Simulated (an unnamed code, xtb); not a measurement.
Species: BF₂ (charge -1, singlet). SMILES: F[B-]F
Coordinates optimised at B3LYP-D3(BJ)/def2-TZVP (unnamed code):
```xyz
3

B      0.3184    -0.5604    -0.1431
F      0.2368     0.0722     1.0908
F     -0.4137     0.2392    -1.0114
```
Charge -1, spin multiplicity 1.

Harmonic wavenumbers from GFN2-xTB (xtb, at its own minimum), cm⁻¹: 411, 532, 920.

Problem. Give the harmonic wavenumbers at B3LYP-D3(BJ)/def2-TZVP (unnamed code, finite differences of forces, unscaled).

Solution. 531, 951, 976 cm⁻¹. Zero-point energy 3.5 kcal/mol.

Problem. From these and the geometry, give the ideal-gas thermochemistry at 298.15 K and 1 atm (rigid rotor, harmonic oscillator).

Solution. Point group C2v, rotational symmetry number 2. Rotational constants 84.38, 10.92, 9.672 GHz. S(trans) 37.58, S(rot) 19.74, S(vib) 0.80, S(elec, spin only) 0.00, S 58.1 cal/(mol K). H(298) - H(0) 2.55 kcal/mol; G - E(el) -11.3 kcal/mol.
